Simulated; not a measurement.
An input meant for [NbO2(OH)2]- (NbO₄H₂⁻) (charge -1, singlet).

```yaml
crystal:
  periodic: [false, false, false]
  atoms:
    - {symbol: Nb, position_ang: [0.205756, 0.093492, 0.406128]}
    - {symbol: O, position_ang: [0.329675, 0.427883, 2.135091]}
    - {symbol: O, position_ang: [1.803335, 0.087074, -0.348265]}
    - {symbol: O, position_ang: [-0.906037, 1.496774, -0.476040]}
    - {symbol: H, position_ang: [-0.572536, 1.854312, -1.305223]}
    - {symbol: O, position_ang: [-0.636324, -1.693506, 0.121536]}
    - {symbol: H, position_ang: [-0.223878, -2.266038, -0.533218]}
basis:
  gaussian: {orbitals: def2-TZVP}
total_charge: -1
magnetization: {spin_polarized: true, initial_magnetization: 0}
hamiltonian: {xc: {name: HF}}
correlation: {method: mp2, frozen_orbitals: {Nb: 9}}
scf: {omitted_lower_state_checks: [starts]}
output: {forces: true}
```

```sh
$ dft run in.yaml --threads 4 --pin off --events-out ev --progress --plain --max-ram 3916MiB
```

Output, abridged:

```
Functional definition: HF
Error: "frozen_orbitals" has no count for O
```

(1) Something in this input is off. What?

Results:

(1) Frozen orbitals are typed for one element alone, and the program wants a count for each (the count typed has to fit that element's core, too). The input was rejected before any iteration.

The run behind this (7 atoms in its input) lasted 0.05 s of wall time on 4 threads of Arm Neoverse V2. The host was shared, and the program was a development build.
